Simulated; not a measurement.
Reactions of CH₅FSiTe (`F[SiH2]C[TeH]`).

Computed with an electronic-structure code on PBE0-D4/def2-TZVP structures; ΔE is electronic, products minus reactants. CBS: MP2 limit from def2 TZ/QZ plus the TZ coupled-cluster correction, frozen cores. This one scheme is used for every species. Functionals use def2-TZVPP. Elements past krypton have def2 core potentials. For Se, Te outer-core shells are correlated without core-valence functions, which leaves a few kJ/mol of doubt a bond. Scalar relativity is left out up to krypton. Each species was taken in one conformer, which may not be the lowest.

```tsv
reaction	HF/CBS(def2) (kJ/mol)	PBE-D4 (kJ/mol)	MP2/CBS(def2) (kJ/mol)	CCSD(T)/CBS(def2) (kJ/mol)
`F[SiH2]C[TeH]` + `[SiH3][SiH3]` → `[SiH3][SiH2][TeH]` + `C[SiH2]F`	-102	-100	-101	-96
`F[SiH2]C[TeH]` + `CN([SiH3])[SiH3]` → `F[SiH2]N([SiH3])[SiH3]` + `CC[TeH]`	-116	-100	-114	-111
`F[SiH2]C[TeH]` + `B[Se]C` → `B[Se][SiH2]F` + `CC[TeH]`	-54	-44	-49	-47
`F[SiH2]C[TeH]` + H–F → `FC[SiH2]F` + H₂Te	55	79	114	97
`F[SiH2]C[TeH]` + `FC#CS` → `SC#C[TeH]` + `FC[SiH2]F`	-53	-39	-42	-42
`F[SiH2]C[TeH]` + `CCC` → `CC(C)[TeH]` + `C[SiH2]F`	2	-4	-9	-5
`F[SiH2]C[TeH]` + `OC=S` → `OC(=S)[TeH]` + `C[SiH2]F`	6	-18	-12	-6
`F[SiH2]C[TeH]` + `C1[O][AlH][SiH2]1` → `[TeH]C1[O][AlH][SiH2]1` + `C[SiH2]F`	-3	-16	-18	-14
`F[SiH2]C[TeH]` + `CNC` → `CNC[TeH]` + `C[SiH2]F`	0	-3	-1	0
`F[SiH2]C[TeH]` + `BN` → `BNC[TeH]` + `F[SiH3]`	74	74	83	80
```

Largest T1 diagnostic: 0.018, for `OC=S`.

Wall-clock times of runs on species here (2 to 13 atoms): PBE-D4/def2-TZVPP single point (25 runs), 0.2 to 3.8 s each; PBE0-D4/def2-TZVP vibrational analysis (21 runs), 1.2 s to 3.6 min each. They ran on 2 to 4 threads of various AMD EPYC, Arm Neoverse and Intel Xeon processors (where recorded). Some hosts were shared with other jobs. The program was a development build.
